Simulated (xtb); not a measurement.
xtb input:

```bash
xtb mol.xyz --gfn 2 --sp --chrg 1 --uhf 0
```
mol.xyz:
```
3

In     0.62818922     0.31002131     0.21494592
Br    -0.77838622     1.45236822    -1.56851971
Br    -0.10107869    -1.88639804     1.26759542
```

### Question
Predict the final energy.

### Answer
-8.98156 Eh (GFN2-xTB).
